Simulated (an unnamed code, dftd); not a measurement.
Species: CH4Al, charge 0, doublet. CH4Al (SMILES [CH3][AlH], doublet).
B3LYP-D3(BJ)/def2-TZVP minimum from the unnamed code:
```
C
H 1 1.0899
H 1 1.0956 2 108.34
H 1 1.0956 2 108.34 3 115.78
Al 1 1.9732 2 114.42 3 -122.11
H 5 1.6066 1 117.21 2 180.00
```
Charge 0, spin multiplicity 2.

Wanted: enthalpy of formation at 298 K (by atomisation, with harmonic B3LYP-D3(BJ) thermal terms and the atoms' measured values of the G2/97 table; no spin-orbit terms), in kcal/mol. UHF or UKS for unpaired electrons; spin-orbit terms are left out. Cores are frozen in correlated methods. Rows without X2C or -DK are non-relativistic. CBS(X,Y): correlation extrapolated as X^-3, Hartree-Fock from the larger set. A bracket is a step between two methods taken in the basis named. The functionals are non-relativistic, so their misses hold any scalar relativity. Double hybrids freeze cores in their MP2 part. 'core' is core correlation in cc-pwCVTZ (1s frozen past Ne), 'X2C' scalar relativity in cc-pVTZ-DK, both at CCSD(T). For partners of very few electrons the exact lower level stands in for a higher one. The spin of CH4Al ([CH3][AlH], doublet) was assumed, and the state is the lowest solution found for it.

```json
[
 {"level": "HF/cc-pV(T+d)Z", "program": "unnamed code", "enthalpy of formation at 298 K (kcal/mol)": "145.5", "difference against the last row": "97.8"},
 {"level": "PBE-D3(BJ)/def2-TZVPD", "program": "unnamed code + dftd3", "enthalpy of formation at 298 K (kcal/mol)": "45.2", "difference against the last row": "-2.5"},
 {"level": "r2SCAN-D4/def2-TZVPD", "program": "unnamed code + dftd4", "enthalpy of formation at 298 K (kcal/mol)": "44.0", "difference against the last row": "-3.7"},
 {"level": "CAM-B3LYP-D4/def2-TZVPD", "program": "unnamed code + dftd4", "enthalpy of formation at 298 K (kcal/mol)": "45.6", "difference against the last row": "-2.1"},
 {"level": "CAM-B3LYP/def2-TZVPD", "program": "unnamed code", "enthalpy of formation at 298 K (kcal/mol)": "47.0", "difference against the last row": "-0.7"},
 {"level": "wB97M-V/def2-TZVPD", "program": "unnamed code", "enthalpy of formation at 298 K (kcal/mol)": "48.8", "difference against the last row": "1.1"},
 {"level": "B2PLYP-D4/def2-TZVPD", "program": "unnamed code + dftd4", "enthalpy of formation at 298 K (kcal/mol)": "52.6", "difference against the last row": "4.9"},
 {"level": "B2GP-PLYP-D3(BJ)/def2-TZVPD", "program": "unnamed code + dftd3", "enthalpy of formation at 298 K (kcal/mol)": "53.0", "difference against the last row": "5.3"},
 {"level": "CCSD/cc-pV(Q+d)Z", "program": "unnamed code", "enthalpy of formation at 298 K (kcal/mol)": "55.6", "difference against the last row": "7.9"},
 {"level": "CCSD(T)/cc-pV(T+d)Z", "program": "unnamed code", "enthalpy of formation at 298 K (kcal/mol)": "57.2", "difference against the last row": "9.5"},
 {"level": "CCSD(T)/CBS(cc-pV(T+d)Z,cc-pV(Q+d)Z)", "program": "unnamed code", "enthalpy of formation at 298 K (kcal/mol)": "47.7", "difference against the last row": "0.0"},
 {"level": "CCSDT(Q)/cc-pV(T+d)Z", "program": "unnamed code", "enthalpy of formation at 298 K (kcal/mol)": "57.1", "difference against the last row": "9.4"},
 {"level": "CCSD(T)/CBS(cc-pV(T+d)Z,cc-pV(Q+d)Z) + [CCSDT(Q) - CCSD(T)]/cc-pV(T+d)Z + core + X2C", "program": "unnamed code", "enthalpy of formation at 298 K (kcal/mol)": "47.7", "difference against the last row": "0.0"}
]
```
